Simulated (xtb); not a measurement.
xtb input (GFN1-xTB):

```bash
xtb mol.xyz --gfn 1 --opt tight --chrg 0 --uhf 0
```
mol.xyz:
```
2

Rb    -0.00000000    -0.00000000    -0.46082120
F      0.00000000     0.00000000     1.89448715
```

Output:

```
-----------------------------------------------------------
     |                   =====================                   |
     |                           x T B                           |
     |                   =====================                   |
     |                         S. Grimme                         |
     |          Mulliken Center for Theoretical Chemistry        |
     |                    University of Bonn                     |
      -----------------------------------------------------------

   xtb is free software: you can redistribute it and/or modify it under
   the terms of the GNU Lesser General Public License as published by
   the Free Software Foundation, either version 3 of the License, or
   (at your option) any later version.

   xtb is distributed in the hope that it will be useful,
   but WITHOUT ANY WARRANTY; without even the implied warranty of
   MERCHANTABILITY or FITNESS FOR A PARTICULAR PURPOSE.  See the
   GNU Lesser General Public License for more details.

   Cite this work as:
   * C. Bannwarth, E. Caldeweyher, S. Ehlert, A. Hansen, P. Pracht,
     J. Seibert, S. Spicher, S. Grimme, WIREs Comput. Mol. Sci., 2020, 11,
     e01493. DOI: 10.1002/wcms.1493

   for GFN2-xTB:
   * C. Bannwarth, S. Ehlert and S. Grimme., J. Chem. Theory Comput., 2019,
     15, 1652-1671. DOI: 10.1021/acs.jctc.8b01176
   for GFN1-xTB:
   * S. Grimme, C. Bannwarth, P. Shushkov, J. Chem. Theory Comput., 2017,
     13, 1989-2009. DOI: 10.1021/acs.jctc.7b00118
   for GFN0-xTB:
   * P. Pracht, E. Caldeweyher, S. Ehlert, S. Grimme, ChemRxiv, 2019, preprint.
     DOI: 10.26434/chemrxiv.8326202.v1
   for GFN-FF:
   * S. Spicher and S. Grimme, Angew. Chem. Int. Ed., 2020, 59, 15665-15673.
     DOI: 10.1002/anie.202004239

   for ALPB and GBSA implicit solvation:
   * S. Ehlert, M. Stahn, S. Spicher, S. Grimme, J. Chem. Theory Comput.,
     2021, 17, 4250-4261. DOI: 10.1021/acs.jctc.1c00471

   for ddCOSMO and CPCM-X implicit solvation:
   * M. Stahn, S. Ehlert, S. Grimme, J. Phys. Chem. A,
     2023, XX, XXXX-XXXX. DOI: 10.1021/acs.jpca.3c04382

   for DFT-D4:
   * E. Caldeweyher, C. Bannwarth and S. Grimme, J. Chem. Phys., 2017,
     147, 034112. DOI: 10.1063/1.4993215
   * E. Caldeweyher, S. Ehlert, A. Hansen, H. Neugebauer, S. Spicher,
     C. Bannwarth and S. Grimme, J. Chem. Phys., 2019, 150, 154122.
     DOI: 10.1063/1.5090222
   * E. Caldeweyher, J.-M. Mewes, S. Ehlert and S. Grimme, Phys. Chem. Chem. Phys.
     2020, 22, 8499-8512. DOI: 10.1039/D0CP00502A

   for sTDA-xTB:
   * S. Grimme and C. Bannwarth, J. Chem. Phys., 2016, 145, 054103.
     DOI: 10.1063/1.4959605

   in the mass-spec context:
   * V. Asgeirsson, C. Bauer and S. Grimme, Chem. Sci., 2017, 8, 4879.
[...]
         #    Occupation            Energy/Eh            Energy/eV
      -------------------------------------------------------------
         1        2.0000           -0.6324828             -17.2107
         2        2.0000           -0.3551668              -9.6646
         3        2.0000           -0.3551668              -9.6646
         4        2.0000           -0.3498085              -9.5188 (HOMO)
         5                         -0.3134654              -8.5298 (LUMO)
         6                         -0.1987150              -5.4073
         7                         -0.1987150              -5.4073
         8                         -0.1287387              -3.5032
      -------------------------------------------------------------
                  HL-Gap            0.0363431 Eh            0.9889 eV
             Fermi-level           -0.3316336 Eh           -9.0242 eV

 SCC (total)                   0 d,  0 h,  0 min,  0.000 sec
 SCC setup                      ...        0 min,  0.000 sec (  8.123%)
 Dispersion                     ...        0 min,  0.000 sec (  1.497%)
 classical contributions        ...        0 min,  0.000 sec (  0.536%)
 integral evaluation            ...        0 min,  0.000 sec ( 33.989%)
 iterations                     ...        0 min,  0.000 sec ( 17.323%)
 molecular gradient             ...        0 min,  0.000 sec ( 29.454%)
 printout                       ...        0 min,  0.000 sec (  7.457%)

         :::::::::::::::::::::::::::::::::::::::::::::::::::::
         ::                     SUMMARY                     ::
         :::::::::::::::::::::::::::::::::::::::::::::::::::::
         :: total energy              -5.458542176166 Eh    ::
         :: gradient norm              0.000158193422 Eh/a0 ::
         :: HOMO-LUMO gap              0.988947373247 eV    ::
         ::.................................................::
         :: SCC energy                -5.461644998933 Eh    ::
         :: -> electrostatic           0.094848580446 Eh    ::
         :: repulsion energy           0.003207859209 Eh    ::
         :: dispersion energy         -0.000105036442 Eh    ::
         :: halogen bond corr.         0.000000000000 Eh    ::
         :: add. restraining           0.000000000000 Eh    ::
         :: total charge               0.000000000070 e     ::
         :::::::::::::::::::::::::::::::::::::::::::::::::::::

           -------------------------------------------------
          |                Property Printout                |
           -------------------------------------------------

    * Orbital Energies and Occupations

         #    Occupation            Energy/Eh            Energy/eV
      -------------------------------------------------------------
         1        2.0000           -0.6324828             -17.2107
         2        2.0000           -0.3551668              -9.6646
         3        2.0000           -0.3551668              -9.6646
         4        2.0000           -0.3498085              -9.5188 (HOMO)
         5                         -0.3134654              -8.5298 (LUMO)
         6                         -0.1987150              -5.4073
         7                         -0.1987150              -5.4073
         8                         -0.1287387              -3.5032
      -------------------------------------------------------------
                  HL-Gap            0.0363431 Eh            0.9889 eV
             Fermi-level           -0.3316336 Eh           -9.0242 eV

  Mulliken/CM5 charges         n(s)   n(p)   n(d)
     1Rb    0.60735  0.89396   0.039  0.353  0.000
     2F    -0.60735 -0.89396   1.839  5.768  0.000

Wiberg/Mayer (AO) data.
largest (>0.10) Wiberg bond orders for each atom

 ---------------------------------------------------------------------------
     #   Z sym  total        # sym  WBO       # sym  WBO       # sym  WBO
 ---------------------------------------------------------------------------
     1  37 Rb   0.737 --     2 F    0.737
     2   9 F    0.737 --     1 Rb   0.737
 ---------------------------------------------------------------------------

Topologies differ in total number of bonds
Writing topology from bond orders to xtbtopo.mol

 dipole moment from electron density (au)
     X       Y       Z
  -0.0000  -0.0000  -3.2402  total (Debye):    8.236

           -------------------------------------------------
          |                Geometry Summary                 |
           -------------------------------------------------

      molecular mass/u    :      104.4660668
   center of mass at/Å    :        0.0000000       0.0000000       0.0194214
  moments of inertia/u·Å² :        0.0000000E+00   0.7469489E+02   0.7469489E+02
rotational constants/cm⁻¹ :             Infinity   0.2256866E+00   0.2256866E+00

 * 1 selected distances

     #   Z          #   Z                                           value/Å
     0   0          0   0                                         0.0000000 (max)

 * 0 distinct bonds (by element types)

   Z      Z             #   av. dist./Å        max./Å        min./Å

optimized geometry written to: xtbopt.xyz

           -------------------------------------------------
          | TOTAL ENERGY               -5.458542176166 Eh   |
          | GRADIENT NORM               0.000158193422 Eh/α |
          | HOMO-LUMO GAP               0.988947373247 eV   |
           -------------------------------------------------

------------------------------------------------------------------------
------------------------------------------------------------------------
 total:
 SCF:
 ANC optimizer:
Note: The following floating-point exceptions are signalling: IEEE_DIVIDE_BY_ZERO IEEE_DENORMAL
normal termination of xtb
```
